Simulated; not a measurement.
Results of a calculation; reference values are marked as such.
Valence configurations of the californium ion Cf3+ (all share [Rn]). Code: a radial shooting solver on a logarithmic mesh with Libxc functionals. Model: scalar-relativistic Kohn-Sham, r2SCAN, spin-polarised, spherical densities, finite nucleus; open shells are filled with parallel spins first (spin-orbit coupling, left out, can overturn this in heavy ions); meta-GGA in the generalised Kohn-Sham scheme; Fermi nuclear charge, rms radius 5.84 fm (estimated from 0.836 A^(1/3) + 0.57 fm). Energies are relative to 5f9; eigenvalues in eV for spin up.

valence,E (eV),moment (Bohr magnetons),e(5f),e(6d),e(7p),e(7s)
5f9,0.000,5,-34.457,-,-,-
5f8.5 7s0.5,3.912,6,-37.980,-,-,-24.972
5f7.5 7s1.5,15.047,7,-45.288,-,-,-27.372
5f7 6d2,17.394,9,-44.564,-27.477,-,-
5f8 7s1,8.420,7,-41.550,-,-,-26.556
5f7 7s2,22.336,7,-49.056,-,-,-28.109
5f8 6d1,7.895,7,-39.464,-25.469,-,-
5f6 6d2 7s1,38.074,9,-51.484,-30.779,-,-28.772
5f8.5 7p0.5,7.440,6,-38.728,-,-18.293,-
5f8 7p1,15.893,7,-43.032,-,-19.736,-

NIST lists [Rn] 5f9 as the ground configuration; this level of theory agrees among the configurations tried. The energies are those of spherical high-spin densities, not of single terms.

Timing: 10 timed runs behind this took 0.29 to 0.33 s of wall time each (median 0.31 s), on one thread (processor not recorded).
